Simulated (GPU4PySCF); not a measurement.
Zr(Cp)2(Me)2 (C₁₂H₁₆Zr), SMILES [CH3][Zr+2][CH3].[cH-]1cccc1.c1[cH-]ccc1 (of its parts, which are bonded in the computed structure), neutral, multiplicity 1. Atoms are numbered in the order given.

```xyz
29

Zr     0.1300     0.0426     0.0544
C     -0.6835    -1.3974     1.9885
C     -1.7040    -1.3885     1.0158
C     -2.2254    -0.0734     0.9431
C     -1.5211     0.7241     1.8666
C     -0.5628    -0.0915     2.5035
H     -0.0812    -2.2445     2.2672
H     -2.0412    -2.2367     0.4441
H     -3.0278     0.2547     0.3041
H     -1.6670     1.7770     2.0371
H      0.1564     0.2347     3.2360
C     -0.7083    -0.9560    -2.1012
C      0.6968    -1.0091    -2.1919
C      1.1788     0.3148    -2.2527
C      0.0736     1.1883    -2.2174
C     -1.0950     0.4067    -2.1142
H     -1.3728    -1.8016    -2.0454
H      1.3002    -1.9005    -2.1861
H      2.2146     0.6079    -2.2904
H      0.1176     2.2635    -2.2350
H     -2.1045     0.7795    -2.0725
C      0.8744     2.1284     0.5558
H      1.1491     2.1914     1.6121
H      0.1434     2.9195     0.3664
H      1.7632     2.3648    -0.0360
C      1.9943    -1.1400     0.5848
H      1.8905    -2.2202     0.4478
H      2.2610    -0.9738     1.6323
H      2.8387    -0.8181    -0.0306
```
Charge 0, spin multiplicity 1.

Geometry optimised at ωB97M-D3(BJ)/def2-TZVP. The multiplicity is an assumed one; no other spin state was optimised. The isomer is the one that the SMILES or the coordinates give; other isomers of the formula were not compared. The def2 effective core potentials stand for the cores of Zr; spin–orbit coupling is left out.

Two levels are set side by side: PBE-D3(BJ)/def2-TZVP (GPU4PySCF) and ωB97M-D3(BJ)/def2-TZVP (GPU4PySCF). Each level has its own optimised geometry; the coordinates shown are those of the second. Frequencies come from the Hessian of GPU4PySCF at each geometry. Differences are taken from unrounded values.

```json
[
 {"quantity": "mean bond length (Å)", "ωB97M-D3(BJ)": "1.614", "PBE-D3(BJ)": "1.623", "PBE-D3(BJ) minus ωB97M-D3(BJ)": "0.009"},
 {"quantity": "bond Zr1–C2 (Å)", "ωB97M-D3(BJ)": "2.545", "PBE-D3(BJ)": "2.554", "PBE-D3(BJ) minus ωB97M-D3(BJ)": "0.009"},
 {"quantity": "bond Zr1–C3 (Å)", "ωB97M-D3(BJ)": "2.517", "PBE-D3(BJ)": "2.518", "PBE-D3(BJ) minus ωB97M-D3(BJ)": "0.001"},
 {"quantity": "bond Zr1–C4 (Å)", "ωB97M-D3(BJ)": "2.520", "PBE-D3(BJ)": "2.518", "PBE-D3(BJ) minus ωB97M-D3(BJ)": "-0.003"},
 {"quantity": "bond Zr1–C5 (Å)", "ωB97M-D3(BJ)": "2.545", "PBE-D3(BJ)": "2.553", "PBE-D3(BJ) minus ωB97M-D3(BJ)": "0.009"},
 {"quantity": "bond Zr1–C6 (Å)", "ωB97M-D3(BJ)": "2.549", "PBE-D3(BJ)": "2.566", "PBE-D3(BJ) minus ωB97M-D3(BJ)": "0.017"},
 {"quantity": "bond Zr1–C12 (Å)", "ωB97M-D3(BJ)": "2.519", "PBE-D3(BJ)": "2.518", "PBE-D3(BJ) minus ωB97M-D3(BJ)": "-0.001"},
 {"quantity": "bond Zr1–C13 (Å)", "ωB97M-D3(BJ)": "2.544", "PBE-D3(BJ)": "2.554", "PBE-D3(BJ) minus ωB97M-D3(BJ)": "0.010"},
 {"quantity": "bond Zr1–C14 (Å)", "ωB97M-D3(BJ)": "2.549", "PBE-D3(BJ)": "2.566", "PBE-D3(BJ) minus ωB97M-D3(BJ)": "0.017"},
 {"quantity": "bond Zr1–C15 (Å)", "ωB97M-D3(BJ)": "2.545", "PBE-D3(BJ)": "2.553", "PBE-D3(BJ) minus ωB97M-D3(BJ)": "0.008"},
 {"quantity": "bond Zr1–C16 (Å)", "ωB97M-D3(BJ)": "2.517", "PBE-D3(BJ)": "2.517", "PBE-D3(BJ) minus ωB97M-D3(BJ)": "0.000"},
 {"quantity": "bond Zr1–C22 (Å)", "ωB97M-D3(BJ)": "2.271", "PBE-D3(BJ)": "2.282", "PBE-D3(BJ) minus ωB97M-D3(BJ)": "0.011"},
 {"quantity": "bond Zr1–C26 (Å)", "ωB97M-D3(BJ)": "2.271", "PBE-D3(BJ)": "2.282", "PBE-D3(BJ) minus ωB97M-D3(BJ)": "0.011"},
 {"quantity": "bond C2–C3 (Å)", "ωB97M-D3(BJ)": "1.410", "PBE-D3(BJ)": "1.419", "PBE-D3(BJ) minus ωB97M-D3(BJ)": "0.009"},
 {"quantity": "bond C2–C6 (Å)", "ωB97M-D3(BJ)": "1.409", "PBE-D3(BJ)": "1.418", "PBE-D3(BJ) minus ωB97M-D3(BJ)": "0.009"},
 {"quantity": "bond C3–C4 (Å)", "ωB97M-D3(BJ)": "1.417", "PBE-D3(BJ)": "1.425", "PBE-D3(BJ) minus ωB97M-D3(BJ)": "0.009"},
 {"quantity": "bond C4–C5 (Å)", "ωB97M-D3(BJ)": "1.409", "PBE-D3(BJ)": "1.419", "PBE-D3(BJ) minus ωB97M-D3(BJ)": "0.010"},
 {"quantity": "highest harmonic wavenumber (cm⁻¹)", "ωB97M-D3(BJ)": "3283", "PBE-D3(BJ)": "3190", "PBE-D3(BJ) minus ωB97M-D3(BJ)": "-93"},
 {"quantity": "mean harmonic wavenumber (cm⁻¹)", "ωB97M-D3(BJ)": "1298", "PBE-D3(BJ)": "1254", "PBE-D3(BJ) minus ωB97M-D3(BJ)": "-45"},
 {"quantity": "zero-point energy (kcal/mol)", "ωB97M-D3(BJ)": "150.34", "PBE-D3(BJ)": "145.16", "PBE-D3(BJ) minus ωB97M-D3(BJ)": "-5.19"}
]
```

GGA bonds tend to be longer and softer than those of functionals with exact exchange. Differences between two approximate levels are no errors against the true value.
